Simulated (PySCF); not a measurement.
Intended: CH2O, charge -1, doublet, geometry from GFN2-xTB (a state made from the parent by changing its charge; the spin is typed, not shown lowest) (in this run its highest filled SCF level lies above zero, so its values depend strongly on the basis, on diffuse functions most of all), BLYP/6-31G** run with PySCF.

Input for PySCF:
```python
from pyscf import gto, scf, dft

mol = gto.M(
    atom='''
C 
O  1 1.310497
H  1 1.124012 2 118.495682
H  1 1.124012 3 110.302055 2 141.228327
''',
    basis='6-31g**',
    charge=0,
    spin=1,
    verbose=4,
)

mf = dft.UKS(mol)
mf.xc = 'blyp'
mf.kernel()
```

It wrote (shortened):

```
Traceback (most recent call last):
  File "input.py", line 3, in <module>
  File "site-packages/pyscf/gto/mole.py", line 119, in M
  File "site-packages/pyscf/gto/mole.py", line 2604, in build
  File "site-packages/pyscf/gto/mole.py", line 2392, in nelec
RuntimeError: Electron number 16 and spin 1 are not consistent
Note mol.spin = 2S = Nalpha - Nbeta, not 2S+1
```

Problem. Diagnose this run.

Solution. The charge was typed as 0. The program stops before any SCF cycle: `RuntimeError: Electron number 16 and spin 1 are not consistent`. Mend: charge=-1.
```diff
     basis='6-31g**',
-    charge=0,
+    charge=-1,
     spin=1,
```
The mended run converges to -114.40097 Eh.
